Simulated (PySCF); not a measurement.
Isomers of C4H10F2OSi, mass 140.047 u with the commonest isotopes. Level of theory: PBE0/pcSseg-1 in PySCF (dipole) on a GFN2-xTB geometry, gas phase. One conformer each, none proved a minimum here; rigid rotors.

Question: Order these by rotational constant A, largest first.
A. `[CH3:1][O:2][SiH2:3][CH2:4][C@H:5]([F:6])[CH2:7][F:8]` with C1–O2–Si3–C4 -67°, O2–Si3–C4–C5 -33°, Si3–C4–C5–F6 65°, C4–C5–C7–F8 -63°
B. `[CH3:1][O:2][CH2:3][CH2:4][Si@H:5]([F:6])[CH2:7][F:8]` with C1–O2–C3–C4 -168°, O2–C3–C4–Si5 40°, C3–C4–Si5–F6 43°, C4–Si5–C7–F8 -112°
C. `[CH3:1][O:2][SiH2:3][C@@H:4]([CH3:5])[CH:6]([F:7])[F:8]` with C1–O2–Si3–C4 -179°, O2–Si3–C4–C5 59°, Si3–C4–C6–F7 53°
D. `[F:1][CH2:2][O:3][C@@H:4]([F:5])[CH2:6][CH2:7][SiH3:8]` with F1–C2–O3–C4 71°, C2–O3–C4–F5 70°, O3–C4–C6–C7 65°, C4–C6–C7–Si8 62°

Answer: C (3519 MHz), A (2315 MHz), B (2193 MHz), D (2058 MHz).

Question: Order these by dipole moment, smallest first.
A. `[CH3:1][O:2][CH2:3][CH2:4][Si@H:5]([F:6])[CH2:7][F:8]` with C1–O2–C3–C4 -168°, O2–C3–C4–Si5 40°, C3–C4–Si5–F6 43°, C4–Si5–C7–F8 -112°
B. `[CH3:1][O:2][SiH2:3][CH2:4][C@H:5]([F:6])[CH2:7][F:8]` with C1–O2–Si3–C4 -67°, O2–Si3–C4–C5 -33°, Si3–C4–C5–F6 65°, C4–C5–C7–F8 -63°
C. `[F:1][CH2:2][O:3][C@@H:4]([F:5])[CH2:6][CH2:7][SiH3:8]` with F1–C2–O3–C4 71°, C2–O3–C4–F5 70°, O3–C4–C6–C7 65°, C4–C6–C7–Si8 62°
D. `[CH3:1][O:2][SiH2:3][C@@H:4]([CH3:5])[CH:6]([F:7])[F:8]` with C1–O2–Si3–C4 -179°, O2–Si3–C4–C5 59°, Si3–C4–C6–F7 53°

Answer: C (0.87 D), B (1.48 D), D (2.99 D), A (3.47 D).

Question: Order these by radius of gyration √(Σ m r²/M), smallest first.
A. `[CH3:1][O:2][CH2:3][CH2:4][Si@H:5]([F:6])[CH2:7][F:8]` with C1–O2–C3–C4 -168°, O2–C3–C4–Si5 40°, C3–C4–Si5–F6 43°, C4–Si5–C7–F8 -112°
B. `[F:1][CH2:2][O:3][C@@H:4]([F:5])[CH2:6][CH2:7][SiH3:8]` with F1–C2–O3–C4 71°, C2–O3–C4–F5 70°, O3–C4–C6–C7 65°, C4–C6–C7–Si8 62°
C. `[CH3:1][O:2][SiH2:3][C@@H:4]([CH3:5])[CH:6]([F:7])[F:8]` with C1–O2–Si3–C4 -179°, O2–Si3–C4–C5 59°, Si3–C4–C6–F7 53°

Answer: A (2.100 Å), B (2.204 Å), C (2.269 Å).

```json
{"SMILES": "FCO[C@@H](F)CC[SiH3]", "point group": "C1", "Ia (u·Å²)": "245.60", "Ib (u·Å²)": "487.53", "Ic (u·Å²)": "627.71", "κ": "-0.63", "μa (D)": "0.09", "μb (D)": "0.39", "μc (D)": "0.78"}
{"SMILES": "COCC[Si@H](F)CF", "point group": "C1", "Ia (u·Å²)": "230.42", "Ib (u·Å²)": "477.69", "Ic (u·Å²)": "527.39", "κ": "-0.84", "μa (D)": "3.32", "μb (D)": "0.24", "μc (D)": "1.00"}
{"SMILES": "CO[SiH2]C[C@H](F)CF", "point group": "C1", "Ia (u·Å²)": "218.31", "Ib (u·Å²)": "467.80", "Ic (u·Å²)": "543.75", "κ": "-0.78", "μa (D)": "0.51", "μb (D)": "0.85", "μc (D)": "1.10"}
{"SMILES": "CO[SiH2][C@@H](C)C(F)F", "point group": "C1", "Ia (u·Å²)": "143.60", "Ib (u·Å²)": "596.55", "Ic (u·Å²)": "701.29", "κ": "-0.91", "μa (D)": "2.76", "μb (D)": "0.54", "μc (D)": "1.02"}
```

Time and hardware: 4 timed runs behind this (PBE0/pcSseg-1 NMR shielding; inputs of 18 atoms) needed 41 to 70 s of wall time each, on one thread of Arm Neoverse N1 or Arm Neoverse V1. The hosts were shared with other jobs.
